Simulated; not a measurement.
The mean radii <r> (bohr) of the occupied orbitals of an atom or ion are listed with their occupations. Calculated with a radial shooting solver on a logarithmic mesh with Libxc functionals: scalar-relativistic Kohn-Sham, BLYP, spin-polarised, spherical densities, finite nucleus; Fermi nuclear charge, rms radius of each element as measured or else 0.836 A^(1/3) + 0.57 fm.

| orbital | occ. | <r> |
|---|---|---|
| 1s up | 1 | 0.01366 |
| 1s down | 1 | 0.01366 |
| 2s up | 1 | 0.05733 |
| 2s down | 1 | 0.05733 |
| 2p up | 3 | 0.05339 |
| 2p down | 3 | 0.05339 |
| 3s up | 1 | 0.1478 |
| 3s down | 1 | 0.1478 |
| 3p up | 3 | 0.1520 |
| 3p down | 3 | 0.1520 |
| 3d up | 5 | 0.1382 |
| 3d down | 5 | 0.1382 |
| 4s up | 1 | 0.3196 |
| 4s down | 1 | 0.3197 |
| 4p up | 3 | 0.3439 |
| 4p down | 3 | 0.3438 |
| 4d up | 5 | 0.3562 |
| 4d down | 5 | 0.3560 |
| 4f up | 7 | 0.3508 |
| 4f down | 7 | 0.3501 |
| 5s up | 1 | 0.6488 |
| 5s down | 1 | 0.6466 |
| 5p up | 3 | 0.7152 |
| 5p down | 3 | 0.7140 |
| 5d up | 5 | 0.7952 |

Name the element and its charge. Open shells, if any, are filled with parallel spins first.

Answer. Z = 92, uranium, charge +19: U19+ in [Xe] 4f14 5d5. The 1s radius gives Z: for a bare nucleus <r> = (2 gamma + 1)/(2Z) with gamma = sqrt(1 - (Z/c)^2), 0.01349 bohr for Z = 92, and screening makes it slightly larger (0.01366 here). The occupations add up to 73, and the charge is Z minus that.

Run time: the calculation behind this took 0.29 s (wall time) on one thread (processor not recorded).
